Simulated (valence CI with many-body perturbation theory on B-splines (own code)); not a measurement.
# No⁷¹⁺: what the settings do

Calculated by configuration interaction combined with many-body perturbation theory (CI+MBPT): three valence electrons over a frozen Dirac-Fock core [Ar] 3d10, a basis of 6 s, 6 p, 5 d, 3 f, 1 g functions for each j, with the one-electron correlation potential Σ1 (screened to all orders), the two-electron term Σ2, the three-electron term Σ3, Breit, model QED; selected single and double excitations, second order for the rest, scaled by the run's own slope (own B-spline code, finite nucleus).

The last digits are not significant, and no measured levels were compared; by estimate large intervals hold to a few tenths of a per cent, small ones and those within an open d or f shell to about a per cent.

The reference run has the lowest level (4s^2 4p1/2) J=1/2 and an ionisation energy of 5853.85 eV. Its largest variational space holds 2870 state functions.

Levels are named by their leading jj configuration (3d3/2^4 stands for four electrons in 3d with j = 3/2), which in mixed levels can hold well under half, so a name can repeat and another be missing. Letters in brackets count levels of one name in rising energy.

Changed runs:
A. highest l in the core sums 6 → 7
B. QED terms on → off
C. size limit of the variational space 10000 → 1500; second order for the rest on → off
D. box radius (bohr) 1.5918 → 0.49 (bad on purpose)

Excitation energies of the reference run in cm⁻¹, and shifts in cm⁻¹:

```tsv
Level	Reference	A	B	C
(4s 4p1/2^2) J=1/2	1449240	+16	+35984	+0.1
(4s^2 4p3/2) J=3/2	4515520	-14	-924	+11
(4s 4p1/2 4p3/2) J=3/2 [a]	5778170	+1.6	+34765	+3.6
(4s 4p1/2 4p3/2) J=5/2	5892330	+1.7	+34711	+20
(4s 4p1/2 4p3/2) J=3/2 [b]	6036260	+1.9	+33713	+4.4
(4s 4p1/2 4p3/2) J=1/2	6059100	+2.0	+34841	+0.5
(4s^2 4d3/2) J=3/2	6676130	+2.1	+10694	+4.1
(4p1/2^2 4p3/2) J=3/2	7476450	+18	+69131	+7.7
(4s^2 4d5/2) J=5/2	7530300	-6.8	+7703	+9.2
(4s 4p1/2 4d3/2) J=3/2 [a]	7828070	+18	+45591	+17
(4s 4p1/2 4d3/2) J=5/2	7938200	+18	+45192	+49
(4s 4p1/2 4d3/2) J=1/2	8103990	+18	+45198	+0.4
Ionisation energy (eV)	5853.85	-0.0094	+0.89	0
```

Run D: It gave no result. The program said: "need at least one array to concatenate".

Timing: 5 timed runs behind this (1 unconverged or failed) lasted 21 to 37 s of wall time each (median 35 s), on one thread of Arm Neoverse N1. The hosts were shared, so the times are rough.
